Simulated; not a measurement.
`[SiH3][Sb]([SiH3])[Cl]` + `C[CH2][SbH2]` → `C[CH2][SbH][SiH3]` + `[SiH3][SbH][Cl]`  (formal exchange of groups at the Si–Sb bond)

Isolated molecules relaxed with PBE0-D4/def2-TZVP; ΔE leaves out vibrations. CBS: MP2 limit from def2 TZ/QZ plus the TZ coupled-cluster correction, frozen cores. Functionals use def2-TZVPP. B3LYP here is the variant with VWN-RPA as its local correlation; programs differ in this. HSE06 is defined as in plane-wave codes. Elements past krypton have def2 core potentials. For Sb outer-core shells are correlated without core-valence functions, which leaves a few kJ/mol of doubt a bond. One conformer a species, not always the lowest.

(1) Is it downhill or uphill in electronic energy at CCSD(T)/CBS, and by how much? (Estimate.)

(2) What do these levels give: BLYP-D4, r2SCAN-D4, B3LYP-D4, revPBE, PBE0, r2SCANh, HSE06, BHLYP, CCSD(T)/def2-SVP, HF/def2-QZVPP, HF/CBS(def2), MP2/CBS(def2)? (Estimate.)

Largest T1 diagnostic among the species: 0.013.

Results:

(1) The calculation gave: Uphill: ΔE = +8.0 kJ/mol.

(2) The calculation gave: BLYP-D4 8.6, r2SCAN-D4 7.5, B3LYP-D4 8.5, revPBE 4.1, PBE0 5.9, r2SCANh 6.9, HSE06 5.9, BHLYP 4.8, CCSD(T)/def2-SVP 7.0, HF/def2-QZVPP 3.7, HF/CBS(def2) 3.7, MP2/CBS(def2) 9.4 kJ/mol.

In def2-TZVPP, CCSD(T) changes the Hartree–Fock value by +3.6 kJ/mol (the triples alone add +0.8 kJ/mol) and MP2 changes it by +4.9 kJ/mol. The D4 term adds +4.3 kJ/mol with B3LYP and +2.4 kJ/mol with PBE0; it sums over pairs of atoms, weighted by their polarisabilities, and B3LYP, whose exchange is more repulsive, gets the larger term.

Wall times of runs on species here (7 to 13 atoms): BLYP-D4/def2-TZVPP single point (4 runs), 0.7 to 2.9 s each; r2SCAN-D4/def2-TZVPP single point (4 runs), 1.4 to 7.5 s each; MP2/def2-QZVPP single point (4 runs), 4.2 to 29 s each; CCSD(T)/def2-TZVPP single point (4 runs), 17 s to 4.7 min each. They ran on 2 to 4 threads of various AMD EPYC and Arm Neoverse processors (where recorded). Some hosts were shared with other jobs. The program was a development build.
